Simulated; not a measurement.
All-electron atom: Np52+ in [Kr] 4d5 (the NIST ground configuration). Calculated with a radial shooting solver on a logarithmic mesh with Libxc functionals: scalar-relativistic Kohn-Sham, PBE, spin-polarised, spherical densities, finite nucleus; open shells are filled with parallel spins first (spin-orbit coupling, left out, can overturn this in heavy ions); Fermi nuclear charge, rms radius 5.7436 fm.

Normalised radial functions P(r) = r R(r), r in bohr:

r,3d down,4s up
0.001097,0.0001,0.3534
0.001395,0.0003,0.4070
0.001773,0.0005,0.4638
0.002254,0.0010,0.5212
0.002842,0.0018,0.5732
0.003613,0.0033,0.6171
0.004593,0.0062,0.6417
0.005839,0.0116,0.6345
0.007423,0.0215,0.5801
0.009362,0.0389,0.4670
0.0119,0.0709,0.2743
0.01513,0.1273,0.0017
0.01923,0.2235,-0.3319
0.02426,0.3748,-0.6612
0.03083,0.6172,-0.9134
0.0392,0.9701,-0.9455
0.04983,1.4379,-0.6392
0.06335,1.9807,0.0178
0.07989,2.4763,0.8018
0.1016,2.7946,1.3525
0.1291,2.7457,1.1691
0.1641,2.2714,0.1153
0.207,1.5441,-1.2600
0.2631,0.7990,-2.1710
0.3345,0.2974,-2.0271
0.4252,0.0730,-1.1856
0.5406,0.0106,-0.4264
0.6817,0.0009,-0.0928
0.8667,0.0000,-0.0097

3d down: eigenvalue -6316.8 eV, 0 radial nodes, <r> = 0.134 bohr, 90 % of the charge inside 0.207 bohr. 4s up: eigenvalue -3789.0 eV, 3 radial nodes at r = 0.0151, 0.0630, 0.167 bohr, <r> = 0.292 bohr, 90 % of the charge inside 0.413 bohr.

Timing: the run behind this took 0.16 s on one thread (processor not recorded).
